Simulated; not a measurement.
Start from `CC(C)[O][Ga]([Br])[O][SiH3]` and change one atom or group to get `C[O][Ga]([Br])[O][SiH3]`.

PBE0-D4/def2-TZVP geometries, multiplicity 1. Each molecule was computed in one conformer, which needn't be the lowest.

Scalar relativity is left out up to krypton.

```tsv
property	`CC(C)[O][Ga]([Br])[O][SiH3]`
HOMO–LUMO gap (B3LYP/def2-TZVPP) / eV	6.35
HOMO–LUMO gap (ωB97M-V/def2-TZVPP) / eV	11.11
HOMO–LUMO gap (PBE0/def2-TZVPP) / eV	6.90
HOMO energy (PBE0/def2-TZVPP) / eV	-8.26
HOMO energy (ωB97M-V/def2-TZVPP) / eV	-10.63
HOMO energy (B3LYP/def2-TZVPP) / eV	-8.02
```

Task: What does the change do to each property? (An estimate is asked.)

Result: the program gave:
```csv
property,`C[O][Ga]([Br])[O][SiH3]`,shift
HOMO–LUMO gap (B3LYP/def2-TZVPP) / eV,6.32,-0.03
HOMO–LUMO gap (ωB97M-V/def2-TZVPP) / eV,11.11,0.00
HOMO–LUMO gap (PBE0/def2-TZVPP) / eV,6.87,-0.03
HOMO energy (PBE0/def2-TZVPP) / eV,-8.30,-0.04
HOMO energy (ωB97M-V/def2-TZVPP) / eV,-10.68,-0.05
HOMO energy (B3LYP/def2-TZVPP) / eV,-8.06,-0.04
```

B3LYP here is the variant with VWN-RPA as its local correlation; programs differ in this.

Spin–orbit coupling is left out; it splits and shifts lone-pair levels of the heavy atoms by tenths of an eV.

Positive LUMOs are unbound, so they and the gaps depend on the basis.

Wall times of runs on species here (12 to 18 atoms): PBE0-D4/def2-TZVPP single point (2 runs), 6 s each; B97M-V/def2-TZVPP single point (2 runs), 5.5 to 8 s each; wB97M-V/def2-TZVPP single point (2 runs), 6 to 8.5 s each; PBE0-D4/def2-TZVP relaxation (2 runs), 25 to 70 s each. They ran on one NVIDIA H100 GPU, with 2 to 4 threads (processor not recorded). Some GPUs were shared with other jobs. The program was a development build.
